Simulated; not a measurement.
Fe(CO)5 (FeC₅O₅). Charge 0, multiplicity 1. Geometry r2SCAN-D4/def2-SVP, basis def2-TZVP.

```xyz
11

Fe    0.000    0.000    0.000
C     0.331    1.766   -0.018
O     0.542    2.893   -0.029
C    -0.330   -1.766    0.018
O    -0.541   -2.893    0.030
C     0.916   -0.187   -1.528
O     1.504   -0.307   -2.509
C    -1.760    0.329   -0.047
O    -2.890    0.540   -0.078
C     0.843   -0.142    1.574
O     1.385   -0.232    2.585
```

| run | HOMO (eV) | LUMO (eV) |
| --- | --- | --- |
| A | -6.31 | -2.31 |
| B | -6.49 | -2.22 |
| C | -7.41 | -1.29 |
| D | -8.62 | -0.06 |
| E | -7.18 | -1.56 |
| F | -6.60 | -2.61 |

B3LYP takes the VWN-RPA correlation.

Problem. The runs used B3LYP, CAM-B3LYP, LDA (SPW92), PBE, PBE0, r2SCAN. Estimate which is which.

Solution. A PBE (0 % exact exchange); B r2SCAN (0 % exact exchange); C PBE0 (25 % exact exchange); D CAM-B3LYP (range-separated); E B3LYP (20 % exact exchange); F LDA (SPW92) (0 % exact exchange). Exact exchange lowers occupied and raises empty levels; among semilocal functionals meta-GGAs tend to open the gap a little, and such runs are hard to tell apart. The gap grows from 3.99 eV (LDA (SPW92)) to 8.56 eV (CAM-B3LYP).

Run times: 6 timed runs behind this (inputs of 11 atoms) took 2.1 to 12 s of wall time each (median 6.6 s), on 4 threads of Intel Xeon 6975P-C. Of these: r2SCAN-D4/def2-TZVP single point, 4.7 s. Launch command: `dft run in.yaml --threads 4 --pin off --events-out ev --progress --plain --max-ram 8704MiB`. The hosts were shared with other jobs. The program was a development build.
